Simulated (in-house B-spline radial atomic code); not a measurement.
A calculation on neutral neptunium: its settings, and results tabulated from the run. Method: Dirac-Kohn-Sham BP86, spherical fractional occupations, Fermi nucleus of rms radius 5.74355 fm. Calculated with an all-electron radial atomic-structure program (B-spline basis).

Command:
```bash
python run_scf.py task.json out
```
Settings (nuclear radius in fm, mass in u):
```
Z                93
configuration    [Rn] 5f4 6d1 7s2
hamiltonian      dirac
method           b88,p86
spin_polarised   False
nucleus          fermi
rms_radius       5.74355
atomic_mass      237.04817
speed_of_light   137.035999084
```

Output (hartree, bohr):
```
 radial grid: 76 intervals, B-splines of order 8, outer radius 50 bohr

 iter        energy (Eh)    residual
    1      -28853.780440    1.59e+00
    2      -28858.240604    3.51e-01
    3      -28862.509071    7.48e-02
    4      -28862.826768    2.76e-02
    5      -28862.854951    1.56e-02
    6      -28862.867194    4.54e-03
    7      -28862.867555    3.04e-03
    8      -28862.868126    5.23e-04
    9      -28862.868145    1.95e-05
   10      -28862.868145    2.70e-06
   11      -28862.868145    2.74e-07

 total energy                    -28862.86815
 kinetic                           35500.9375
 electron-nucleus                 -74620.1479
 Hartree                           10747.2962
 exchange-correlation               -490.9540

 first-order corrections (not in the total)
   Gaunt                            43.7804
   retardation                      -4.6129
   frequency dependence             -1.0479
   self-energy                      35.5697
   Uehling                          -9.0248
   Wichmann-Kroll                    0.4860
   recoil                            0.0377

 orbital      occ     eigenvalue          <r>       <r^2>       <1/r>     <1/r^2>       <r^4>       r_max    small
 1s1/2      2.000     -4363.8837    0.0134425 0.000254191     124.837     42999.7 1.85307e-07    0.007972  1.30e-01
 2s1/2      2.000      -818.4498    0.0556142  0.00373653     31.6495     6904.87 2.49981e-05     0.04777  3.08e-02
 2p1/2      2.000      -790.4135    0.0449357  0.00256493     31.6403     2223.35 1.42165e-05     0.03397  3.10e-02
 2p3/2      4.000      -641.9501    0.0553023  0.00372843     23.0771     731.947 2.73384e-05     0.04303  2.61e-02
 3s1/2      2.000      -207.3806      0.14484   0.0241708      11.507     1635.44 0.000888248      0.1349  1.06e-02
 3p1/2      2.000      -194.4163     0.135908   0.0216677     11.4234      545.92 0.000750421      0.1247  1.06e-02
 3p3/2      4.000      -160.1152     0.154541   0.0277753     9.15908     182.526  0.00120798      0.1427  9.13e-03
 3d3/2      4.000      -139.3166     0.133172   0.0208133     9.06227     103.591  0.00076258      0.1097  9.02e-03
 3d5/2      6.000      -132.3971     0.138659   0.0224354     8.61009     91.3064 0.000873454      0.1144  8.66e-03
 4s1/2      2.000       -53.2138     0.314567    0.111856     4.93444      448.57   0.0179344         0.3  3.86e-03
 4p1/2      2.000       -47.3121     0.312561    0.111332     4.82751     148.214   0.0181845      0.2957  3.77e-03
 4p3/2      4.000       -38.3213       0.3493    0.138601      4.0495     50.1874   0.0279974      0.3305  3.21e-03
 4d3/2      4.000       -28.8544     0.345616    0.137658     3.87031     27.2988   0.0292164      0.3181  3.00e-03
 4d5/2      6.000       -27.2059     0.356574    0.146288     3.71156     24.0868   0.0328997      0.3281  2.86e-03
 5s1/2      2.000       -11.9080     0.653721    0.477833     2.19692     116.614    0.319997      0.6218  1.25e-03
 5p1/2      2.000        -9.5911     0.678923    0.517667     2.08636     36.8134    0.382277      0.6389  1.16e-03
 5p3/2      4.000        -7.4340     0.757969    0.644818      1.7971     12.6636    0.593987      0.7108  9.67e-04
 4f5/2      6.000       -14.7624     0.344814    0.139154     3.44886     14.4287   0.0344807      0.2784  2.52e-03
 4f7/2      8.000       -14.3287     0.350205     0.14339     3.38921     13.8818   0.0365209      0.2827  2.47e-03
 5d3/2      4.000        -4.0232     0.846398    0.813643     1.57527     6.02498    0.999595      0.7663  7.72e-04
 5d5/2      6.000        -3.7020     0.874326    0.868279     1.51535     5.31167      1.1407      0.7898  7.30e-04
 6s1/2      2.000        -1.8263      1.44008      2.3172    0.926989     23.8192     7.72052        1.32  3.06e-04
 6p1/2      2.000        -1.1516       1.6098     2.91541    0.820299     6.53479     12.6831       1.438  2.44e-04
 6p3/2      4.000        -0.7994      1.85537     3.88286    0.696343     2.14962     22.8961       1.635  1.84e-04
 5f5/2      1.714        -0.1766      1.39296     2.43473    0.971153     1.68291     14.6364        1.01  3.27e-04
 5f7/2      2.286        -0.1412      1.44352     2.64149    0.941774     1.57892     18.1246       1.031  3.10e-04
 6d3/2      0.400        -0.1003       3.1093     11.6071    0.419646     0.48613     266.979       2.297  6.53e-05
 6d5/2      0.600        -0.0813      3.33957     13.4516    0.390659    0.400033     364.373       2.432  5.63e-05
 7s1/2      2.000        -0.1636       3.9879     17.9703    0.314488     2.50171     499.322       3.415  3.72e-05

 Slater integrals (Eh)
   F0(5f5/2,5f5/2)               0.661172
   F2(5f5/2,5f5/2)               0.321792
   F4(5f5/2,5f5/2)               0.207679
   F0(5f5/2,5f7/2)               0.650352
   F2(5f5/2,5f7/2)               0.315638
   F4(5f5/2,5f7/2)               0.203449
   G2(5f5/2,5f7/2)               0.315284
   G4(5f5/2,5f7/2)               0.203269
   G6(5f5/2,5f7/2)               0.148284
   F0(5f5/2,6d3/2)               0.371186
   F2(5f5/2,6d3/2)               0.119525
   G1(5f5/2,6d3/2)               0.079224
   G3(5f5/2,6d3/2)               0.055733
   F0(5f5/2,6d5/2)               0.350086
   F2(5f5/2,6d5/2)               0.106146
   F4(5f5/2,6d5/2)               0.055427
   G1(5f5/2,6d5/2)               0.066191
   G3(5f5/2,6d5/2)               0.047042
   G5(5f5/2,6d5/2)               0.034714
   F0(5f7/2,5f7/2)               0.639957
   F2(5f7/2,5f7/2)               0.309966
   F4(5f7/2,5f7/2)               0.199595
   F6(5f7/2,5f7/2)               0.145524
   F0(5f7/2,6d3/2)               0.369121
   (list cut)
```

Run time, properties included: 5.3 s on 1 thread of Arm Neoverse N1, with other jobs on the host.

For the Dirac Hamiltonian the kinetic term is c α·p + (β - 1)c².
